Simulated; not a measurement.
Program: an electronic-structure code. Geometries: PBE0-D4/def2-TZVP. ΔE: electronic, gas phase. CBS: MP2 limit from def2 TZ/QZ plus the TZ coupled-cluster correction, frozen cores. Functionals use def2-TZVPP. B3LYP here is the variant with VWN-RPA as its local correlation; programs differ in this. Elements past krypton have def2 core potentials. For Sn outer-core shells are correlated without core-valence functions, which leaves a few kJ/mol of doubt a bond. Each species was taken in one conformer, which may not be the lowest.

`ClB[CH2][SnH3]` + `FCO[SiH3]` → `FCO[SiH2]BCl` + `[CH3][SnH3]`  (formal exchange of groups at a B–C bond)

```json
{"level": "PBE-D4", "ΔE (kJ/mol)": "49.9", "difference from CCSD(T)/CBS": "-7.8"}
{"level": "B3LYP-D4", "ΔE (kJ/mol)": "55.1", "difference from CCSD(T)/CBS": "-2.6"}
{"level": "ωB97M-V", "ΔE (kJ/mol)": "58.2", "difference from CCSD(T)/CBS": "0.5"}
{"level": "PBE", "ΔE (kJ/mol)": "48.6", "difference from CCSD(T)/CBS": "-9.1"}
{"level": "PBE0", "ΔE (kJ/mol)": "51.9", "difference from CCSD(T)/CBS": "-5.8"}
{"level": "HF/def2-TZVPP", "ΔE (kJ/mol)": "56.2", "difference from CCSD(T)/CBS": "-1.5"}
{"level": "MP2/def2-TZVPP", "ΔE (kJ/mol)": "66.2", "difference from CCSD(T)/CBS": "8.5"}
{"level": "SCS-MP2/def2-TZVPP", "ΔE (kJ/mol)": "62.7", "difference from CCSD(T)/CBS": "5.0"}
{"level": "CCSD(T)/def2-TZVPP", "ΔE (kJ/mol)": "56.9", "difference from CCSD(T)/CBS": "-0.8"}
{"level": "MP2/CBS(def2)", "ΔE (kJ/mol)": "67.1", "difference from CCSD(T)/CBS": "9.4"}
{"level": "CCSD(T)/CBS", "ΔE (kJ/mol)": "57.7", "difference from CCSD(T)/CBS": "0"}
```

Largest T1 diagnostic among the species: 0.013.

From PBE to PBE0 (25 % exact exchange), in def2-TZVPP and without D4, ΔE moves by +3.2 kJ/mol.

CCSD(T)/CBS has its own doubt, a few kJ/mol and more with outer-core shells, so smaller differences from it don't rank the levels.

Wall times of runs on species here (8 to 11 atoms): PBE-D4/def2-TZVPP single point (4 runs), 0.9 to 2.9 s each; B3LYP-D4/def2-TZVPP single point (4 runs), 1.2 to 6 s each; PBE0-D4/def2-TZVP relaxation (4 runs), 4.8 s to 4.4 min each; CCSD(T)/def2-TZVPP single point (4 runs), 12 s to 3.1 min each. They ran on 2 to 4 threads of Arm Neoverse V1 or Intel Xeon Platinum 8259CL (where recorded). Some hosts were shared, and the program was a development build.
